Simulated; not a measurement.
Species: Pm2+. Configuration: [Xe] 4f3 5d2 (not the ground configuration). Method: scalar-relativistic Kohn-Sham, PBE, spin-polarised, spherical densities, finite nucleus; open shells are filled with parallel spins first (spin-orbit coupling, left out, can overturn this in heavy ions); Fermi nuclear charge, rms radius 4.962 fm; computed with a radial shooting solver on a logarithmic mesh with Libxc functionals.

Unscreened Slater integrals over Kohn-Sham orbitals (eV). They are taken over the spin-up orbitals. Empty in this configuration: 6s.

\begin{tabular}{lr}
integral & value \\ \hline
F0(5d,5d) & 10.775 \\
F2(5d,5d) & 5.6368 \\
F4(5d,5d) & 3.7348 \\
F0(5d,4f) & 13.701 \\
F2(5d,4f) & 3.6051 \\
F4(5d,4f) & 1.7876 \\
G1(5d,4f) & 1.6796 \\
G3(5d,4f) & 1.3789 \\
G5(5d,4f) & 1.0561 \\
F0(5d,5p) & 12.412 \\
F2(5d,5p) & 6.0273 \\
G1(5d,5p) & 7.0542 \\
G3(5d,5p) & 4.3676 \\
F0(5d,5s) & 12.865 \\
G2(5d,5s) & 4.5022 \\
F0(5d,6s) & 8.2536 \\
G2(5d,6s) & 2.2650 \\
F0(4f,4f) & 28.384 \\
F2(4f,4f) & 13.517 \\
F4(4f,4f) & 8.4858 \\
F6(4f,4f) & 6.1063 \\
F0(4f,5p) & 18.339 \\
F2(4f,5p) & 6.4923 \\
G2(4f,5p) & 3.3567 \\
G4(4f,5p) & 2.6125 \\
F0(4f,5s) & 20.403 \\
G3(4f,5s) & 3.9069 \\
F0(4f,6s) & 9.3322 \\
G3(4f,6s) & 0.39239 \\
F0(5p,5p) & 15.343 \\
F2(5p,5p) & 8.2875 \\
F0(5p,5s) & 16.335 \\
G1(5p,5s) & 10.969 \\
F0(5p,6s) & 8.8071 \\
G1(5p,6s) & 0.75643 \\
F0(5s,5s) & 17.609 \\
F0(5s,6s) & 8.9601 \\
G0(5s,6s) & 0.43618 \\
F0(6s,6s) & 7.1894 \\
\end{tabular}

Derived for the open shells (J is the average intra-shell exchange parameter used in DFT+U). 4f: F4/F2 = 0.628, F6/F2 = 0.452, J = (286 F2 + 195 F4 + 250 F6)/6435 = 1.095 eV. 5d: Racah B = F2/49 - 5 F4/441 = 0.07269 eV, C = 35 F4/441 = 0.2964 eV, C/B = 4.08, F4/F2 = 0.663, J = (F2 + F4)/14 = 0.6694 eV.

The calculation behind this took 0.24 s (wall time) on one thread (processor not recorded).
